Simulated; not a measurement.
Results at the PBE0-D4/def2-TZVP geometry: LUMO energy (PBE0/def2-TZVPP) -1.16 eV; LUMO energy (PBE/def2-TZVPP) -2.13 eV; HOMO–LUMO gap (B3LYP/def2-TZVPP) 5.79 eV.

Each molecule was computed in one conformer, which needn't be the lowest.

Question: Which molecule gave them?
A. `C[SiH2]B(C)C`
B. `BC[SiH2]CC`
C. `BCC[SiH2]C`
D. `Cl[SiH]1[AlH][S]1`

Answer: A. The others give `BC[SiH2]CC`: -1.23, -2.20, 6.80; `BCC[SiH2]C`: -1.35, -2.40, 6.19; `Cl[SiH]1[AlH][S]1`: -2.05, -2.77, 4.39.

B3LYP here is the variant with VWN-RPA as its local correlation; programs differ in this.

Wall time of a run on species here: PBE0-D4/def2-TZVP vibrational analysis, 76 s. It ran on 2 threads of Intel Xeon Platinum 8488C. Shared host; development build.
